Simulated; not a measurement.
Reactions of `OC1[SiH2]C1(F)F`.

Isolated molecules relaxed with PBE0-D4/def2-TZVP; ΔE leaves out vibrations. CCSD(T)/CBS adds triple-zeta CCSD(T) − MP2 to the extrapolated MP2 energy (def2 sets, frozen cores). This one scheme is used for every species, atoms too. DFT in def2-TZVPP. B3LYP here is the variant with VWN-RPA as its local correlation; programs differ in this. No spin–orbit coupling; open shells (•) take unrestricted orbitals. Spin–orbit coupling would lower the free atoms: a little for C, F, O, Si. Each species was taken in one conformer, which may not be the lowest.

```json
{"reaction": "`OC1[SiH2]C1(F)F` → `F[C@@H]1CO[Si@H]1F`", "CCSD(T)/CBS(def2) (eV)": "-4.27"}
{"reaction": "`OC1[SiH2]C1(F)F` + H₂ → `FC1(F)C[SiH2]1` + H₂O", "CCSD(T)/CBS(def2) (eV)": "-1.40"}
{"reaction": "`OC1[SiH2]C1(F)F` → 2 C• + 2 F• + 4 H• + O• + Si•", "CCSD(T)/CBS(def2) (eV)": "?"}
{"reaction": "`OC1[SiH2]C1(F)F` → `O=CC(F)(F)[SiH3]`", "CCSD(T)/CBS(def2) (eV)": "-1.05"}
{"reaction": "`OC1[SiH2]C1(F)F` → `F[C@@H]1C[Si@@H](F)O1`", "CCSD(T)/CBS(def2) (eV)": "-4.97"}
```

(1) Fill in the missing values. (Estimate.)

Largest T1 diagnostic: 0.014, for `O=CC(F)(F)[SiH3]`.

## Answers

(1) Computed: `OC1[SiH2]C1(F)F` → 2 C• + 2 F• + 4 H• + O• + Si•: +37.77 eV.

Wall-clock times of runs on species here (2 to 10 atoms): PBE0-D4/def2-TZVP vibrational analysis (3 runs), 0.15 s to 3.2 min each on 2 threads; CCSD(T)/def2-TZVPP single point (7 runs), 0.1 s to 4.5 min each on 2 to 4 threads. They ran on various Arm Neoverse and Intel Xeon processors (where recorded). Some hosts were shared, and the program was a development build.
